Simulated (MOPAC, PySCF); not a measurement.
C$_{5}$H$_{6}$, SMILES `C=C=C=CC`, neutral singlet in the gas phase. 

Cartesian coordinates (Å):
```xyz
11

C      2.7375     0.1482    -0.7120
C      1.5199    -0.0886    -0.2826
C      0.3506    -0.3226     0.1335
C     -0.8694    -0.5595     0.5608
C     -2.0676     0.2796     0.2338
H      3.5651    -0.4983    -0.4437
H      2.9563     0.9976    -1.3491
H     -1.0350    -1.4244     1.1993
H     -2.8315    -0.3198    -0.2699
H     -2.5241     0.6707     1.1478
H     -1.8018     1.1171    -0.4089
```
Charge 0, multiplicity 1.

All levels are single points at this geometry (B3LYP-D3(BJ)/def2-TZVP); Pople sets use spherical d functions. Orbital energies aren't observables, and empty levels follow the basis.

```tsv
level	HOMO (eV)	LUMO (eV)	gap (eV)	dipole (D)	vertical IE, Delta-SCF (eV)
B3LYP-D3(BJ)/def2-TZVP in PySCF	-6.50	-1.52	4.98	0.78	–
B3LYP/3-21G in PySCF	-6.25	-1.08	5.17	0.70	–
B3LYP/6-311+G** in PySCF	-6.52	-1.57	4.96	0.80	–
B3LYP/6-31G* in PySCF	-6.17	-1.08	5.09	0.70	8.45
BP86/6-31G* in PySCF	-5.50	-1.88	3.62	0.74	–
M06-2X/6-31G* in PySCF	-7.53	-0.15	7.37	0.65	–
PBE/6-31G* in PySCF	-5.40	-1.78	3.62	0.74	8.42
HF/3-21G in PySCF	-8.62	2.65	11.27	0.66	–
HF/6-31G* in PySCF	-8.58	2.73	11.31	0.64	–
AM1 in MOPAC	-9.00	-0.09	8.91	0.39	–
PM3 in MOPAC	-8.99	-0.23	8.76	0.35	–
PM6 in MOPAC	-9.13	-0.15	8.98	1.01	–
PM7 in MOPAC	-9.19	-0.31	8.87	0.87	–
```
